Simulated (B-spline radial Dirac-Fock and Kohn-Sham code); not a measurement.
**How the binding energies of Fm⁺ add up**

System: fermium as Fm⁺, configuration [Rn] 5f12 6d1 (not the ground configuration); nuclear rms radius 5.8852 fm (A = 257).

Level of theory: Dirac-Fock (average of configuration) total-energy differences with a finite nucleus, the Breit interaction including its frequency dependence, and self-energy and vacuum-polarisation corrections; a B-spline atomic structure program. Correlation energy is missing from these numbers. Energies are counted from the vacuum level. Subshells whose hole state is unreliable or did not converge are left out.

All terms are in eV, carry their sign (relaxation lowers the binding energy) and add up to the binding energy; ⟨r⟩ is the mean radius of the orbital in the initial state.

| subshell | −ε (Koopmans) | relaxation | Gaunt | retardation | self-energy | vacuum polarisation | binding energy | ⟨r⟩ (bohr) |
| --- | --- | --- | --- | --- | --- | --- | --- | --- |
| K (1s) | 143037.1 | -116.45 | -714.89 | 69.69 | -483.83 | 137.64 | 141929.3 | 0.012 |
| L1 (2s) | 27809.9 | -71.09 | -91.22 | 7.36 | -84.10 | 23.45 | 27594.3 | 0.049 |
| L2 (2p1/2) | 26875.2 | -77.60 | -152.48 | 13.36 | -11.26 | 3.77 | 26651.0 | 0.040 |
| L3 (2p3/2) | 21023.2 | -69.62 | -91.80 | 22.98 | -7.88 | -0.65 | 20876.3 | 0.051 |
| M1 (3s) | 7298.5 | -42.43 | -18.85 | 1.60 | -19.79 | 5.58 | 7224.6 | 0.129 |
| M2 (3p1/2) | 6870.4 | -44.29 | -31.08 | 2.16 | -3.21 | 1.00 | 6795.0 | 0.121 |
| M3 (3p3/2) | 5480.6 | -39.85 | -18.17 | 4.80 | -2.20 | -0.20 | 5424.9 | 0.141 |
| M4 (3d3/2) | 4819.8 | -43.92 | -13.80 | 1.41 | 1.12 | -0.23 | 4764.4 | 0.121 |
| M5 (3d5/2) | 4554.6 | -42.53 | -9.78 | 1.54 | 0.47 | -0.21 | 4504.1 | 0.127 |
| N1 (4s) | 1998.8 | -22.26 | -4.60 | 0.40 | -5.45 | 1.55 | 1968.4 | 0.279 |
| N2 (4p1/2) | 1799.2 | -22.54 | -7.64 | 0.50 | -0.80 | 0.27 | 1769.0 | 0.276 |
| N3 (4p3/2) | 1417.7 | -20.17 | -4.02 | 1.20 | -0.54 | -0.07 | 1394.1 | 0.314 |
| N4 (4d3/2) | 1103.9 | -20.64 | -2.47 | 0.21 | 0.32 | -0.07 | 1081.3 | 0.308 |
| N5 (4d5/2) | 1035.8 | -19.98 | -1.47 | 0.25 | 0.16 | -0.06 | 1014.7 | 0.318 |
| O1 (5s) | 479.8 | -10.82 | -1.11 | 0.09 | -1.46 | 0.41 | 466.9 | 0.572 |
| O2 (5p1/2) | 395.5 | -10.45 | -1.79 | 0.10 | -0.19 | 0.07 | 383.3 | 0.589 |
| O3 (5p3/2) | 297.7 | -8.93 | -0.84 | 0.28 | -0.12 | -0.02 | 288.0 | 0.668 |
| O4 (5d3/2) | 172.2 | -7.94 | -0.36 | 0.03 | 0.08 | -0.02 | 164.0 | 0.733 |
| O5 (5d5/2) | 157.3 | -7.47 | -0.15 | 0.04 | 0.05 | -0.02 | 149.7 | 0.760 |
| O6,7 (5f) | 18.10 | -4.51 | 0.13 | -0.03 | 0.04 | -0.01 | 13.71 | 1.121 |
| P1 (6s) | 77.11 | -2.95 | -0.21 | 0.01 | -0.30 | 0.09 | 73.75 | 1.279 |
| P2 (6p1/2) | 49.88 | -2.50 | -0.28 | 0.01 | -0.03 | 0.01 | 47.09 | 1.412 |
| P3 (6p3/2) | 33.61 | -1.68 | -0.10 | 0.04 | -0.01 | 0.00 | 31.85 | 1.692 |
| P4,5 (6d) | 8.48 | -0.13 | 0.00 | 0.00 | 0.00 | 0.00 | 8.34 | 3.328 |

For the deepest level, K (1s), the Breit terms make up -0.455 % of the binding energy, QED -0.244 % and orbital relaxation -0.082 %.

Spin-orbit splittings: 2p 5774.7 eV, 3p 1370.0 eV, 3d 260.3 eV, 4p 375.0 eV, 4d 66.61 eV, 5p 95.20 eV, 5d 14.32 eV.

Values without a named source are computed, but for edge energies of neutral atoms, which are taken from tables.
